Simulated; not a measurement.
Results of a calculation; reference values are marked as such.
Task: Cm+, configuration [Xe] 4f14 5d10 5f7 6s1.5 6p6 7s2 6d0.5 (fractional occupations, a model configuration). Code: a radial shooting solver on a logarithmic mesh with Libxc functionals. Model: scalar-relativistic Kohn-Sham, PBEsol, spin-unpolarised, spherical densities, finite nucleus; Fermi nuclear charge, rms radius 5.8153 fm. Some entries of the table are withheld. Estimate them.

| orbital | occ. | eigenvalue (hartree) | <1/r> (bohr^-1) | r(max) (bohr) |
|---|---|---|---|---|
| 1s | 2 | -4728.611 | 132.5 | 0.007513 |
| 2s | 2 | -899.3501 | 31.28 | 0.04520 |
| 2p | 6 | -736.2090 | 25.51 | 0.03909 |
| 3s | 2 | -230.5688 | 11.49 | 0.1283 |
| 3p | 6 | -185.7223 | (1) | 0.1321 |
| 3d | 10 | -149.2046 | 9.117 | 0.1082 |
| 4s | 2 | -60.56403 | 5.029 | (2) |
| 4p | 6 | -45.93222 | 4.375 | 0.3066 |
| 4d | 10 | -32.04865 | 3.951 | 0.3092 |
| 4f | 14 | -17.65358 | (3) | 0.2662 |
| 5s | 2 | (4) | 2.304 | 0.5852 |
| 5p | 6 | -9.45792 | 1.975 | 0.6522 |
| 5d | 10 | (5) | 1.652 | 0.7312 |
| 6s | 1.5 | -2.40605 | 0.9899 | 1.229 |
| 6p | 6 | -1.28823 | 0.7808 | 1.474 |
| 5f | 7 | (6) | 1.108 | 0.9152 |
| 7s | 2 | -0.40061 | 0.3679 | 3.026 |
| 6d | 0.5 | -0.34527 | 0.4815 | 2.108 |

Result: 
(1) 3p <1/r> (bohr^-1): 9.878
(2) 4s r(max) (bohr): 0.2850
(3) 4f <1/r> (bohr^-1): 3.613
(4) 5s eigenvalue (hartree): -14.08809
(5) 5d eigenvalue (hartree): -4.81139
(6) 5f eigenvalue (hartree): -0.60295

Time and hardware: the calculation behind this needed 0.29 s of wall time on one thread (processor not recorded).
